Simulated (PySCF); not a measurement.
## Fine-structure interval of Po³⁺ by level of theory

Po³⁺ [Xe] 4f14 5d10 6s2 6p1 [6p1/2^1, M_J = 1/2] → Po³⁺ [Xe] 4f14 5d10 6s2 6p1 [6p3/2^1, M_J = 3/2], as a difference of total energies. Calculation: PySCF 2.14, in x2c-QZVPPall-2c; the two-component X2C-1e Hamiltonian. Correlated levels: [Kr] 4d10 4f14 frozen; the 46 highest virtual spinors dropped. "Screened" scales the spin-orbit matrix elements by Boettger's factors to mimic the two-electron term; Breit and QED terms are absent.

| method | fine-structure interval (cm⁻¹) |
| --- | --- |
| GHF (screened spin-orbit) | 29152 |
| GMP2 (screened spin-orbit) | 27536 |
| GHF (bare spin-orbit) | 29909 |
